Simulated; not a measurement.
The gradient vanishes at this geometry of HfCl4 (point group D4h).

```xyz
5

Hf     0.0000     0.0000     0.0000
Cl     2.3659     0.0000     0.0000
Cl     0.0000     2.3659     0.0000
Cl    -2.3659     0.0000     0.0000
Cl     0.0000    -2.3659     0.0000
```
Charge 0, spin multiplicity 1.

Task: Minimum or saddle, according to PBE0/def2-TZVP with def2 ECPs, restricted?

Result: First-order saddle, 109i cm⁻¹. Modes (cm⁻¹): 109i, 45, 128, 128, 173, 324, 365, 365, 374. The lowest imaginary mode moves mainly Cl2, Cl3, Cl4, Cl5. Stepping along it and relaxing lowers the energy by 51.0 kcal/mol: the bonds are kept, in a shape that is tetrahedral (that point against this one: Cl–Hf 2.32 against 2.37 Å; sorted bond angles differing by up to 71°), and the point group is then Td (minimum). Spin–orbit coupling is left out, which matters for heavy atoms.
